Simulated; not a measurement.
Values are calculated unless marked as measured or tabulated.
Sb6+, configuration [Kr] 4d(3/2: 4, 5/2: 4) 5p(1/2: 1, 3/2: 0) (not the ground configuration). Code: a radial shooting solver on a logarithmic mesh with Libxc functionals. Model: Dirac Kohn-Sham, relativistic LDA (MacDonald-Vosko exchange, VWN5 correlation), spin-unpolarised, spherical densities, finite nucleus; Fermi nuclear charge, rms radius 4.6802 fm.

Normalised radial functions P(r) = r R(r) (large component), r in bohr:

```
   r/bohr * 4p3/2, o 4d5/2 (the largest magnitude, 1.26, reaches the edge; | marks zero, & curves that meet)
 0.003914                             &
 0.005179                             &
 0.006853                             o*
 0.009067                             o*
   0.0119                             o *
  0.01575                             o *
  0.02083                             o   *
  0.02735                             o    *
  0.03618                             |o     *
  0.04788                             | o      *
  0.06284                             |  o      *
  0.08315                             |     o  *
     0.11                             |   *   o
   0.1456                         *   |           o
   0.1911                 *           |            o
   0.2528              *              |          o
   0.3345                    *        |   o
   0.4391                       o     |     *
   0.5809           o                 |                    *
   0.7686     o                       |                          *
    1.009       o                     |                     *
    1.335              o              |           *
    1.766                      o      |   *
    2.337                           o |*
    3.068                             &
    4.059                             &
     5.37                             &
```

4p3/2: eigenvalue -184.72 eV, 2 radial nodes at r = 0.128, 0.399 bohr, <r> = 0.843 bohr, 90 % of the charge inside 1.23 bohr. 4d5/2: eigenvalue -116.71 eV, 1 radial node at r = 0.376 bohr, <r> = 0.962 bohr, 90 % of the charge inside 1.45 bohr.

The run behind this took 0.16 s of wall time on one thread (processor not recorded).
